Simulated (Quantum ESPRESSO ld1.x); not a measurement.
All-electron atom: Lr3+ in [Rn] 5f14 (the NIST ground configuration). All-electron calculation, Dirac Kohn-Sham, BP86, spin-unpolarised, spherical densities, point nucleus. Program: ld1.x of Quantum ESPRESSO 7.5.

Normalised radial functions P(r) = r R(r) (large component), r in bohr:

```
   r/bohr * 5d5/2, o 6p3/2, + 5f7/2 (the largest magnitude, 1.38, reaches the edge; | marks zero, & curves that meet)
0.0006657                             &
0.0009094                             &
 0.001242                             &
 0.001697                             &
   0.0023                             &
 0.003143                             &
 0.004293                             &
 0.005865                             &o
 0.008013                             &o
  0.01095                             & o
  0.01495                             +* o
  0.02043                             + *o
  0.02791                             +  &
  0.03783                             +  o  *
  0.05168                             o+       *
   0.0706                          o  |  +       *
  0.09645                        o    |    +   *
   0.1318                           o |*       +
     0.18                   *         |   o      +
   0.2459             *               |     o   +
    0.336                        *    o +
    0.459                   +o        |               *
   0.6221          +           o      |                          *
   0.8498        +                    |     o               *
    1.161             +               |          *     o
    1.586                   +         |  *              o
    2.167                        +    *          o
     2.96                           + *   o
    4.044                             &o
    5.525                             &
    7.548                             &
```

5d5/2: eigenvalue -176.00 eV, 2 radial nodes at r = 0.137, 0.363 bohr, <r> = 0.715 bohr, 90 % of the charge inside 1.04 bohr. 6p3/2: eigenvalue -51.327 eV, 4 radial nodes at r = 0.0541, 0.151, 0.340, 0.749 bohr, <r> = 1.56 bohr, 90 % of the charge inside 2.25 bohr. 5f7/2: eigenvalue -36.065 eV, 1 radial node at r = 0.353 bohr, <r> = 1.00 bohr, 90 % of the charge inside 1.59 bohr.

The run behind this took 0.92 s of wall time on one thread (processor not recorded).
